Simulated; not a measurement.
Relaxation of CH₂NO₂Sb (7 atoms, charge 0, multiplicity 1), to a largest force component of 0.02 eV/Å in at most 50 steps.

Method: RHF/def2-SVP.

```xyz
7
Properties=species:S:1:pos:R:3:forces:R:3
O -0.884 1.519 0.428 -4.23 -0.22 0.04
Sb -0.403 -0.112 1.427 0.00 -0.06 -0.75
N -0.360 -1.181 -0.278 3.87 -0.06 -6.32
C 0.916 -0.721 -0.725 -9.92 -1.89 10.66
O 1.327 -0.182 0.507 5.32 1.53 -3.29
H -1.905 1.476 0.260 3.86 0.48 0.41
H 1.370 -0.868 -1.665 1.11 0.22 -0.74
```

**Question.** Where does it end, and by what steps?

**Answer.** It converged. After 16 steps the energy has fallen by 2.846 eV; O1 moved furthest, 0.65 Å. The start is strongly strained (largest force component 11 eV/Å).

```
step  energy less start (eV)  largest force component (eV/Å)  accepted
   0                  0.0000                          10.664       yes
   1                 -1.9116                           5.322       yes
   2                 -2.2016                           3.061       yes
   3                 -2.3725                           1.902       yes
   4                 -2.5512                           1.448       yes
   5                 -2.5154                           3.179        no
   6                 -2.6654                           0.892       yes
   7                 -2.7360                           0.961       yes
   8                 -2.8027                           0.957       yes
   9                 -2.8227                           0.674       yes
  10                 -2.8054                           1.048        no
  11                 -2.8390                           0.298       yes
  12                 -2.8080                           0.879        no
  13                 -2.8445                           0.089       yes
  14                 -2.8461                           0.061       yes
  15                 -2.8462                           0.048       yes
  16                 -2.8463                           0.012       yes
```

```xyz
7
Properties=species:S:1:pos:R:3
O -1.327 1.412 0.895
Sb -0.338 -0.168 1.412
N -0.364 -1.213 -0.367
C 0.788 -0.759 -0.637
O 1.335 0.100 0.204
H -1.405 1.589 -0.034
H 1.372 -1.030 -1.518
```

Time of the run: 120 s on 1 thread of AMD EPYC (Zen 3), on a shared host, peak memory 0.2 GiB.
